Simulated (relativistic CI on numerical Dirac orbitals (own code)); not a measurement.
## Calculated levels, Bh²²⁺

Method of calculation: Dirac-Coulomb-Breit CI, orbitals from a KLI potential per configuration, a model potential for QED, unscaled Slater integrals (own radial code, finite nucleus).

CI space (outside the closed core [Xe] 4f14 5d10): 5f⁵6s², 5f⁷, 5f⁶6s, 5f⁵6s6p, 5f⁴6s²6p, 5f⁴6s²5g, 5f⁴6s²7s, 5f⁴6s²8s. Double excitations out of closed p, d and f shells are left out; levels of such configurations are missing from the list, as are those of other unlisted configurations, and high levels can miss mixing partners.

The lowest level is 5f⁵6s² ⁴G°5/2, with 36 % of that term; Hund's rules for 5f⁵6s² give ⁶H° with J = 5/2, of which the calculation keeps J, while another term leads.

```tsv
No.	Configuration	Term	J	E (cm⁻¹)	%	Landé g	Lifetime (s)
1	5f⁵6s²	⁴G°	5/2	0.0	36	0.646	
2	5f⁵6s²	⁶H°	7/2	27712.4	55	0.932	9.58e-04
3	5f⁵6s²	⁶H°	5/2	33670.4	30	0.946	1.03e-03
4	5f⁵6s²	⁶F°	3/2	36009.6	42	0.868	1.86e-03
5	5f⁵6s²	⁶F°	1/2	40568.1	56	-0.281	1.36e-01
6	5f⁵6s²	⁶H°	9/2	43681.8	53	1.036	4.51e-03
7	5f⁵6s²	²L°	15/2	49469.5	24	1.005	
8	5f⁵6s²	⁶H°	11/2	51126.9	31	1.053	5.99e-02
9	5f⁵6s²	⁶F°	7/2	52529.8	37	1.187	2.40e-03
10	5f⁵6s²	⁴I°	13/2	55052.3	25	1.045	2.54e-01
11	5f⁵6s²	⁶F°	9/2	62255.3	26	1.192	5.69e-03
12	5f⁵6s²	⁶F°	5/2	68078.6	36	1.320	8.20e-04
13	5f⁵6s²	⁴G°	11/2	71460.6	27	1.196	4.74e-03
14	5f⁵6s²	⁶H°	5/2	74439.9	21	0.972	3.54e-04
15	5f⁵6s²	⁴I°	9/2	74544.9	34	0.985	4.15e-04
16	5f⁵6s²	⁴F°	3/2	76918.5	49	0.764	5.15e-04
17	5f⁵6s²	⁴M°	15/2	77688.3	33	1.088	1.12e-03
18	5f⁵6s²	⁴K°	11/2	78690.9	36	1.044	8.35e-04
19	5f⁵6s²	⁶P°	3/2	79817.7	32	1.688	2.89e-03
20	5f⁵6s²	⁶H°	13/2	80300.4	39	1.043	1.14e-03
21	5f⁵6s²	²P°	1/2	82687.5	61	0.326	4.94e-04
22	5f⁵6s²	⁴H°	7/2	85423.2	35	0.969	6.68e-04
23	5f⁵6s²	⁴M°	17/2	86160.2	57	1.016	1.11e-03
24	5f⁵6s²	⁴G°	7/2	88643.5	35	0.990	5.42e-04
25	5f⁵6s²	⁴I°	9/2	93749.7	27	1.022	8.82e-04
26	5f⁵6s²	⁴G°	9/2	94161.2	29	1.048	1.18e-03
27	5f⁵6s²	⁴L°	15/2	95332.6	51	1.003	1.63e-03
28	5f⁵6s²	²F°	5/2	96097.2	23	1.025	5.73e-04
29	5f⁵6s²	⁴M°	19/2	97201.5	41	1.043	3.69e-02
30	5f⁵6s²	⁴H°	11/2	97640.9	25	1.089	1.67e-03
31	5f⁵6s²	⁴P°	3/2	99541.0	30	1.344	1.08e-03
32	5f⁵6s²	²N°	21/2	99794.7	45	1.051	5.08e+00
33	5f⁵6s²	⁴K°	13/2	99909.5	54	0.975	1.83e-03
34	5f⁵6s²	²M°	17/2	101100.0	46	1.009	1.78e-01
35	5f⁵6s²	⁴F°	5/2	101557.2	45	0.927	9.65e-04
36	5f⁵6s²	⁴I°	13/2	101850.2	32	1.068	1.30e-03
37	5f⁵6s²	⁶P°	7/2	102701.5	31	1.393	1.26e-03
38	5f⁵6s²	⁴F°	9/2	105079.3	25	1.081	7.21e-04
39	5f⁵6s²	²I°	11/2	106075.3	27	1.042	1.04e-03
40	5f⁵6s²	⁴G°	5/2	108157.6	33	1.172	4.41e-04
41	5f⁵6s²	²K°	15/2	109266.8	31	1.101	9.18e-04
42	5f⁵6s²	⁴G°	7/2	112114.5	37	1.018	5.55e-04
43	5f⁵6s²	²H°	11/2	113623.5	37	1.030	5.27e-04
44	5f⁵6s²	²D°	3/2	114212.4	22	1.338	1.06e-03
45	5f⁶6s	⁶D	1/2	114749.4	42	3.118	1.85e-06
```

Energies count from the lowest computed level; ° marks odd parity; lifetimes are radiative, by E1, M1, E2, M2, E3 decay to levels of this space only; some are left blank where a channel outside the calculation adds to the decay or the decay crosses a small, uncertain gap.

The mean weight of the leading LS term, summed over parents, in these 45 levels is 37 %, and that of the leading jj configuration (from the same eigenvectors) 75 %, so jj coupling describes them better and the LS labels are nominal.

At this charge transitions that keep the count of f electrons are usually good to a few per cent. Terms inside the open d or f shell come out 10 to 20 % too wide with unscaled integrals. Levels that differ in their count of f electrons can be misplaced by several ten thousand cm⁻¹, since the correlation energy of f electrons is missing or only estimated; rates across such gaps can be off by orders of magnitude.

LS names give the leading component of a level, which can be under half, so a name can repeat, a term be missing and a line seem to break the LS rules.

The calculation behind this needed 8.2 s (wall time) on one thread of AMD EPYC 7R43 (Zen 3). The host was shared, so the time is rough.
